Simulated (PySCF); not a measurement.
How methods differ on the ionisation energy of U⁴⁶⁺

U⁴⁶⁺ [Kr] 4d10 (1S) → U⁴⁷⁺ [Kr] 4d9 (2D), as a difference of total energies. Computed with PySCF 2.14 in an even-tempered Gaussian basis (18 s from 5.6 bohr⁻², ratio 2.5; 14 p from 7.3 bohr⁻², ratio 2.5; 9 d from 7.3 bohr⁻², ratio 2.5; 4 f from 37 bohr⁻², ratio 2.7; 3 g from 55 bohr⁻², ratio 2.7), with the spin-free X2C one-electron Hamiltonian (Gaussian nucleus). Correlated levels: outer shells: [Ar] 3d10 frozen; virtual orbitals above 40 to 60 times the deepest correlated orbital energy dropped. The calculations carry no spin-orbit coupling.

```tsv
method	ionisation energy (eV)
UHF	2601.1
MP2 (outer shells)	2601.6
SCS-MP2 (outer shells)	2601.4
CCSD (outer shells)	2601.5
CCSD(T) (outer shells)	2601.5
```

Breit and QED terms and the two-electron picture change are absent.

The reference lies between the lowest fine-structure levels, while these numbers refer to the centres of the terms.

For comparison: 2578 ± 4 eV (theoretical estimate listed by NIST; NIST Atomic Spectra Database, ionization energies).
